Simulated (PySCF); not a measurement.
Two-dimensional NMR puzzle

Compound of formula C6H12O2. Correlations simulated from computed shifts and the bond graph:

HSQC (one-bond C–H):
```tsv
δH	δC
2.27	52.9
2.09	32.5
1.11	29.9
```

HMBC (two and three bonds, from the bond graph):
```tsv
δH	δC
2.27	205.0, 71.4, 32.5, 29.9
2.09	205.0, 52.9
1.11	71.4, 52.9, 29.9
```

Carbons without hydrogens: δ 205.0, 71.4.

[PySCF 2.14: geometry: PBE0-D3(BJ)/def2-SVP; σ from GIAO-KT2/pcSseg-1; one conformer; no solvent; equivalent nuclei averaged; non-relativistic]

Shifts are taken against calculated references (same method and geometry level): TMS for 1H (σ = 31.18 ppm) and 13C (σ = 183.22 ppm).

Exchangeable hydrogens are left out of these lists.

Which molecule is this?

## Answers

diacetone alcohol (CC(CC(C)=O)(C)O).

Numbering as in the mapped SMILES `[CH3:1][C:2](=[O:3])[CH2:4][C:5]([CH3:6])([CH3:7])[OH:8]`. Each H is labelled by its parent atom.

1. δC 205.0 is C2, a ketone carbonyl carbon.
2. δC 71.4 is C5, a fully substituted sp3 carbon bonded to O.
3. δC 52.9 is C4, an sp3 CH2 α to a carbonyl (δH 2.27).
4. δC 32.5 is C1, a methyl carbon α to a carbonyl (δH 2.09).
5. δC 29.9 is C6/C7, a methyl carbon (δH 1.11).
6. HMBC from δH 2.27 reaches the proton-free carbons C2, C5.
7. HMBC from δH 2.09 reaches the proton-free carbon C2.
8. HMBC from δH 1.11 reaches the proton-free carbon C5.

The shifts were computed for this structure.

Exchangeable OH/NH protons stand at their gas-phase positions; hydrogen bonding in a real sample shifts them, mostly to higher δ. Shifts are as computed. Against solution values, carbons near 30 ppm lie about +2 ppm off and those near 130 ppm about -5 ppm. Of 1211 compounds with measured shifts, 218 miss one by over three times the rms of a fit or turn the order of signals round; such compounds aren't used in these exercises.

The KT2/pcSseg-1 NMR shielding run behind this (20 atoms in its input) took 37 s on one thread (processor not recorded).
